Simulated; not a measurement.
CH7N3Si can be A, `N/C=N/[SiH2]N`, or B, `N[SiH]1NCN1`.

Gas-phase electronic energies from the program, PBE0-D4/def2-TZVP geometries. CBS: MP2 limit from def2 TZ/QZ plus the TZ coupled-cluster correction, frozen cores. DFT in def2-TZVPP. One conformer a species, not always the lowest.

Problem. Which isomer does CCSD(T)/CBS put lower? Give the gap. (An estimate is asked.)

Solution. The program gave: B, by 7.7 kcal/mol.

Problem. Give E(B) − E(A) in kcal/mol with PBE-D4, CCSD/def2-TZVPP, MP2/def2-TZVPP, B2PLYP, PBE0-D4, ωB97M-V, CCSD(T)/def2-TZVPP. (Estimate.)

Solution. The program gave: PBE-D4 -3.8, CCSD/def2-TZVPP -7.4, MP2/def2-TZVPP -7.8, B2PLYP -3.5, PBE0-D4 -7.0, ωB97M-V -6.9, CCSD(T)/def2-TZVPP -6.7. None reverses the order clearly.

Largest T1 diagnostic: 0.013.

In def2-TZVPP, CCSD(T) changes the Hartree–Fock value by −4.2 kcal/mol (the triples alone add +0.7 kcal/mol) and MP2 changes it by −5.3 kcal/mol. From PBE to PBE0 (25 % exact exchange), in def2-TZVPP and without D4, E(B) − E(A) moves by −3.4 kcal/mol.

Wall times of runs on species here (12 atoms): PBE-D4/def2-TZVPP single point (2 runs), 2.5 to 3.1 s each; CCSD(T)/def2-TZVPP single point (2 runs), 3 to 3.6 min each. They ran on 4 threads of Arm Neoverse V1. The hosts were shared, so the times are rough. The program was a development build.
